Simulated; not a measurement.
Coulomb parameter of the 5f shell of the uranium ion U3+ in the model configuration [Rn] 5f1 7p2, as a second difference U = [E(n + 0.5) + E(n - 0.5) - 2 E(n)] / (0.5)^2 with all orbitals relaxed. "Bare": the charge of the atom changes with n. "Screened": the 7p shell takes up the change at fixed total charge, which measures U(5f,5f) + U(7p,7p) - 2 U(5f,7p). All-electron calculation, scalar-relativistic Kohn-Sham, PBE, spin-unpolarised, spherical densities, finite nucleus; Fermi nuclear charge, rms radius 5.8571 fm. Program: a radial shooting solver on a logarithmic mesh with Libxc functionals.

\begin{tabular}{lrr}
case & configuration & E - E(n) (eV) \\ \hline
start & [Rn] 5f1 7p2 & 0.000 \\
bare +0.5 & [Rn] 5f1.5 7p2 & -17.891 \\
bare -0.5 & [Rn] 5f0.5 7p2 & 21.520 \\
screened +0.5 & [Rn] 5f1.5 7p1.5 & -9.012 \\
screened -0.5 & [Rn] 5f0.5 7p2.5 & 10.360 \\
\end{tabular}

U(bare) = 14.518 eV, U(screened by 7p) = 5.394 eV, against the Slater integral F0(5f,5f) = 19.339 eV with frozen orbitals.

Run times: 5 timed runs behind this needed 0.16 to 0.17 s of wall time each (median 0.17 s), on one thread (processor not recorded).
